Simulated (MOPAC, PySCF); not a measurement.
[5]prismane cage Ge10H10 `[GeH]12[GeH]3[GeH]4[GeH]1[GeH]1[GeH]2[GeH]2[GeH]3[GeH]4[GeH]12`, neutral singlet in the gas phase. The geometry has D5h symmetry (within 0.05 Å) and had no frequency check at the DFT level, so a distortion to lower symmetry isn't ruled out.

Z-matrix (Å, degrees):
```
Ge
H 1 1.5614
Ge 1 2.4884 2 119.18
H 3 1.5611 1 119.35 2 0.18
Ge 3 2.4879 4 119.21 1 135.83
H 5 1.5612 3 118.93 4 -0.11
Ge 1 2.4884 2 119.18 3 -136.15
H 7 1.5611 1 119.35 2 -0.18
Ge 7 2.4879 8 119.21 1 -135.83
H 9 1.5612 7 118.93 8 0.11
Ge 9 2.5028 10 123.91 7 111.75
H 11 1.5611 9 123.78 10 0.44
Ge 11 2.4878 12 119.16 9 -111.92
H 13 1.5611 11 119.16 12 0.00
Ge 11 2.4884 12 119.35 13 -135.92
H 15 1.5613 11 119.40 12 0.20
Ge 15 2.4882 16 118.96 11 -136.12
H 17 1.5611 15 119.31 16 -0.15
Ge 17 2.4882 18 119.31 15 -135.82
H 19 1.5613 17 118.96 18 0.15
```
Charge 0, spin multiplicity 1.

All levels are single points at this geometry (PBE-D3(BJ)/def2-SVP); Pople sets use spherical d functions. Orbital energies aren't observables, and empty levels follow the basis.

| level | HOMO (eV) | LUMO (eV) | gap (eV) | dipole (D) | vertical IE, Delta-SCF (eV) |
|---|---|---|---|---|---|
| PBE-D3(BJ)/def2-SVP in PySCF | -5.70 | -2.26 | 3.44 | 0.01 | – |
| ωB97X-D3(BJ)/def2-SVP in PySCF | -8.48 | 0.25 | 8.73 | 0.01 | 8.18 |
| B3LYP/6-31G* in PySCF | -6.19 | -1.74 | 4.45 | 0.01 | 7.62 |
| PBE/6-31G* in PySCF | -5.59 | -2.27 | 3.32 | 0.01 | – |
| HF/6-31G* in PySCF | -8.18 | 1.08 | 9.26 | 0.02 | 7.48 |
| PM3 in MOPAC | -10.58 | -4.65 | 5.93 | 0.02 | – |
| PM6 in MOPAC | -8.69 | -1.17 | 7.52 | 0.00 | – |
| PM7 in MOPAC | -9.87 | -4.30 | 5.57 | 0.01 | – |
